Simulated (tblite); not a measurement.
CN, charge +1, singlet, at a GFN2-xTB geometry (a state made from the parent by changing its charge); GFN1-xTB (tblite).

tblite was given this input:
```
$ tblite run mol.xyz --method gfn1 --charge 1 --spin 0 --spin-polarized --json tblite.json --no-restart

# file mol.xyz
2

C     -0.00000000    -0.00000000    -0.59337256
N      0.00000000     0.00000000     0.50860505
```

What the program printed (banner, timings and long lists left out):

```
xTB calculator
 | screened Coulomb repulsion
 | Coulomb electrostatics
 |  * isotropic Klopman-Ohno-Mataga-Nishimoto electrostatics
 |  * onsite third-order electrostatics
 | DFT-D3(BJ) dispersion correction
 | Interactions (1)
 | [1] spin polarization

halogen bonding energy    0.0000000000000E+00 Eh
repulsion energy          1.3355400228616E-01 Eh
dispersion energy        -1.9623922745707E-04 Eh
interaction energy        0.0000000000000E+00 Eh
number of electrons       8.0000000000000E+00 e
integral cutoff           1.7350510997663E+01 bohr

------------------------------------------------------------
  cycle        total energy    energy error   density error
------------------------------------------------------------
      1     -4.299753588240  -4.4331114E+00   5.0374856E-01
      2     -4.062373420461   2.3738017E-01   7.4371862E-01
      3     -4.482208489282  -4.1983507E-01   1.5498256E-01
      4     -4.485303231209  -3.0947419E-03   5.1286787E-02
      5     -4.487632044295  -2.3288131E-03   3.5282884E-03
      6     -4.487632153288  -1.0899215E-07   1.5479955E-04
      7     -4.487632152144   1.1436736E-09   1.1037743E-04
      8     -4.487632154188  -2.0443043E-09   3.2070419E-06
------------------------------------------------------------

electronic energy        -4.6209899172470E+00 Eh
total energy             -4.4876321541883E+00 Eh

Post processing:
 | Mayer-Wiberg bond orders

[Info] JSON dump of results written to 'tblite.json'
```
